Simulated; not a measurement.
All-electron atom: Rf7+ in [Rn] 5f11 (the NIST ground configuration).

Method: Dirac Kohn-Sham, LB94 model potential, spin-unpolarised, spherical densities, finite nucleus; open shells fill j = l - 1/2 first; Fermi nuclear charge, rms radius 5.95 fm (estimated from 0.836 A^(1/3) + 0.57 fm); computed with a radial shooting solver on a logarithmic mesh with Libxc functionals.

Energy parts (eV):
part                   energy
kinetic            1401113.20
electron-nucleus  -2813150.88
Hartree             375330.31
(The LB94 potential has no energy functional, so no total or exchange-correlation energy is given.)

Orbitals (lengths in bohr, moments of r in powers of bohr):
1s1/2: occ. 2; eigenvalue (eV) -157698.1; <r^4> 9.838e-08; <r^2> 0.0001809; <1/r> 156.0; <r> 0.01123
2s1/2: occ. 2; eigenvalue (eV) -31054.64; <r^4> 0.00001241; <r^2> 0.002604; <1/r> 40.75; <r> 0.04617
2p1/2: occ. 2; eigenvalue (eV) -30166.13; <r^4> 6.727e-06; <r^2> 0.001727; <1/r> 41.00; <r> 0.03652
2p3/2: occ. 4; eigenvalue (eV) -22923.44; <r^4> 0.00001635; <r^2> 0.002878; <1/r> 26.35; <r> 0.04855
3s1/2: occ. 2; eigenvalue (eV) -8226.904; <r^4> 0.0004420; <r^2> 0.01700; <1/r> 14.54; <r> 0.1212
3p1/2: occ. 2; eigenvalue (eV) -7799.236; <r^4> 0.0003632; <r^2> 0.01500; <1/r> 14.52; <r> 0.1128
3p3/2: occ. 4; eigenvalue (eV) -6079.597; <r^4> 0.0006890; <r^2> 0.02097; <1/r> 10.63; <r> 0.1342
3d3/2: occ. 4; eigenvalue (eV) -5399.868; <r^4> 0.0004221; <r^2> 0.01549; <1/r> 10.53; <r> 0.1149
3d5/2: occ. 6; eigenvalue (eV) -5080.354; <r^4> 0.0005013; <r^2> 0.01704; <1/r> 9.863; <r> 0.1209
4s1/2: occ. 2; eigenvalue (eV) -2326.920; <r^4> 0.008519; <r^2> 0.07721; <1/r> 6.217; <r> 0.2612
4p1/2: occ. 2; eigenvalue (eV) -2123.376; <r^4> 0.008352; <r^2> 0.07557; <1/r> 6.132; <r> 0.2573
4p3/2: occ. 4; eigenvalue (eV) -1650.361; <r^4> 0.01458; <r^2> 0.1005; <1/r> 4.798; <r> 0.2974
4d3/2: occ. 4; eigenvalue (eV) -1327.315; <r^4> 0.01427; <r^2> 0.09683; <1/r> 4.634; <r> 0.2900
4d5/2: occ. 6; eigenvalue (eV) -1245.359; <r^4> 0.01644; <r^2> 0.1042; <1/r> 4.398; <r> 0.3012
4f5/2: occ. 6; eigenvalue (eV) -820.6777; <r^4> 0.01447; <r^2> 0.09204; <1/r> 4.177; <r> 0.2819
4f7/2: occ. 8; eigenvalue (eV) -797.2747; <r^4> 0.01547; <r^2> 0.09536; <1/r> 4.089; <r> 0.2872
5s1/2: occ. 2; eigenvalue (eV) -637.0572; <r^4> 0.1311; <r^2> 0.3067; <1/r> 2.870; <r> 0.5233
5p1/2: occ. 2; eigenvalue (eV) -550.2095; <r^4> 0.1475; <r^2> 0.3227; <1/r> 2.766; <r> 0.5356
5p3/2: occ. 4; eigenvalue (eV) -420.8058; <r^4> 0.2617; <r^2> 0.4301; <1/r> 2.235; <r> 0.6190
5d3/2: occ. 4; eigenvalue (eV) -292.8617; <r^4> 0.3748; <r^2> 0.5036; <1/r> 2.027; <r> 0.6664
5d5/2: occ. 6; eigenvalue (eV) -273.8674; <r^4> 0.4381; <r^2> 0.5443; <1/r> 1.929; <r> 0.6930
5f5/2: occ. 6; eigenvalue (eV) -128.2643; <r^4> 1.254; <r^2> 0.8578; <1/r> 1.519; <r> 0.8569
5f7/2: occ. 5; eigenvalue (eV) -124.8139; <r^4> 1.370; <r^2> 0.8963; <1/r> 1.483; <r> 0.8759
6s1/2: occ. 2; eigenvalue (eV) -182.1772; <r^4> 2.466; <r^2> 1.330; <1/r> 1.258; <r> 1.093
6p1/2: occ. 2; eigenvalue (eV) -152.9043; <r^4> 3.357; <r^2> 1.541; <1/r> 1.156; <r> 1.175
6p3/2: occ. 4; eigenvalue (eV) -126.8594; <r^4> 6.114; <r^2> 2.090; <1/r> 0.9512; <r> 1.371

The highest occupied level is 5f7/2 at -124.81 eV. The electron density at the nucleus is 1.722e+07 e/bohr^3.

Timing: the calculation behind this took 0.25 s of wall time on one thread (processor not recorded).
